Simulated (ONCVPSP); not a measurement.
**Building the ONCV potential for dysprosium (Dy) (LDA (Perdew-Zunger), scalar-relativistic).**

Input for ONCVPSP 4.0.1:

```
# ATOM AND REFERENCE CONFIGURATION
# atsym  z   nc   nv     iexc    psfile
  Dy 66.00    8    4        3      upf
#
#   n    l    f
    1    0    2.00
    2    0    2.00
    2    1    6.00
    3    0    2.00
    3    1    6.00
    3    2   10.00
    4    0    2.00
    4    1    6.00
    4    2   10.00
    4    3   10.00
    5    0    2.00
    5    1    6.00
#
# PSEUDOPOTENTIAL AND OPTIMIZATION
# lmax
    3
#
#   l,   rc,      ep,       ncon, nbas, qcut
    0    2.00    0.00    4    8    6.00
    1    2.25    0.00    4    7    6.90
    2    0.75    0.00    4    8   22.00
    3    1.10    0.00    4    9   13.70
#
# LOCAL POTENTIAL
# lloc, lpopt,  rc(5),   dvloc0
    4    5    0.50    0.00
#
# VANDERBILT-KLEINMAN-BYLANDER PROJECTORs
# l, nproj, debl
    0    2    3.40
    1    2    3.70
    2    2    0.70
    3    2    1.20
#
# MODEL CORE CHARGE
# icmod, fcfact, rcfact
    0    0.00    0.00
#
# LOG DERIVATIVE ANALYSIS
# epsh1, epsh2, depsh
   -8.00    5.00    0.04
#
# OUTPUT GRID
# rlmax, drl
    6.00    0.01
#
# TEST CONFIGURATIONS
# ncnf
    4
# nvcnf
#   n    l    f
    5
    4    2   10.00
    4    3   10.00
    5    0    2.00
    5    1    6.00
    6    0    2.00
#
    5
    4    2   10.00
    4    3   10.00
    5    0    2.00
    5    1    6.00
    6    0    1.00
#
    4
    4    2   10.00
    4    3    9.00
    5    0    2.00
    5    1    6.00
#
    5
    4    2    9.00
    4    3   10.00
    5    0    2.00
    5    1    6.00
    6    0    2.00
#
```

Command:

```bash
oncvpsp.x < Dy.dat > Dy.out
```

Resulting log (shortened: citation, most of the input echo, consistency checks and plot data are left out):

```
[... start of the log left out ...]
       1                      -24.073676     43.96  WARNING - GHOST(-)
   2   1       -1.455850       -1.455771     43.96

   3   2       -6.133925       -6.133439    612.68

   4   3       -0.638797       -0.632478    407.50

 Testing for highly-localized positive-energy ghosts
       l    <radius>/rc     E Basis Diag.   E Cutoff

       0        0.213393       -2.179429     65.93  WARNING - GHOST(+)

Test configuration 0

   n   l     f        eae           eps        diff
   1   0  2.0000-1970.77647669
   2   0  2.0000 -328.65129393
   2   1  6.0000 -291.78315099
   3   0  2.0000  -73.53274432
   3   1  6.0000  -62.21580481
   3   2 10.0000  -47.63576735
   4   0  2.0000  -14.93627974
   4   1  6.0000  -11.20917512
   4   2 10.0000   -6.13389734   -6.13392510   -2.78D-05
   4   3 10.0000   -0.63881056   -0.63879744    1.31D-05
   5   0  2.0000   -2.32577182   -2.32579402   -2.22D-05
   5   1  6.0000   -1.45584926   -1.45585001   -7.44D-07

    Total energies and differences
      AE_ref= -1.21486844D+04  AE_tst= -1.21486844D+04  dif=  0.00D+00
      PS_ref= -4.54519020D+02  PS_tst= -4.54519020D+02  dif=  2.05D-12
      PSP excitation error= -2.05D-12

Test configuration 1

sratom123: lschfb convergence ERROR n,l,iter=   4   3   4
```

The run stopped because the all-electron bound-state solver failed for one shell.

The run took about 3.5 s on one core of a shared server CPU.
